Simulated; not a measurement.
Mg V, 8 electrons, occupied as [He] 2s2 2p3 3d1 (not the ground configuration). Method: Dirac Kohn-Sham, PBE, spin-unpolarised, spherical densities, finite nucleus; open shells fill j = l - 1/2 first; Fermi nuclear charge, rms radius 3.057 fm; computed with a radial shooting solver on a logarithmic mesh with Libxc functionals.

Unscreened Slater integrals over Kohn-Sham orbitals (eV). Large and small components are both included. Empty in this configuration: 3s1/2.

integral,value
"F0(3d3/2,3d3/2)",12.875
"F2(3d3/2,3d3/2)",6.5244
"F0(3d3/2,2p3/2)",16.816
"F2(3d3/2,2p3/2)",3.6531
"G1(3d3/2,2p3/2)",2.7893
"G3(3d3/2,2p3/2)",1.5841
"F0(3d3/2,2p1/2)",16.818
"G1(3d3/2,2p1/2)",2.7771
"F0(3d3/2,2s1/2)",16.774
"G2(3d3/2,2s1/2)",2.3336
"F0(3d3/2,3s1/2)",13.162
"G2(3d3/2,3s1/2)",6.1857
"F0(2p3/2,2p3/2)",43.002
"F2(2p3/2,2p3/2)",20.089
"F0(2p3/2,2p1/2)",43.058
"G2(2p3/2,2p1/2)",20.092
"F0(2p3/2,2s1/2)",40.661
"G1(2p3/2,2s1/2)",24.154
"F0(2p3/2,3s1/2)",17.810
"G1(2p3/2,3s1/2)",1.6088
"F0(2p1/2,2p1/2)",43.115
"F0(2p1/2,2s1/2)",40.706
"G1(2p1/2,2s1/2)",24.148
"F0(2p1/2,3s1/2)",17.816
"G1(2p1/2,3s1/2)",1.6088
"F0(2s1/2,2s1/2)",39.110
"F0(2s1/2,3s1/2)",17.609
"G0(2s1/2,3s1/2)",1.2763
"F0(3s1/2,3s1/2)",13.558

The calculation behind this took 0.08 s of wall time on one thread (processor not recorded).
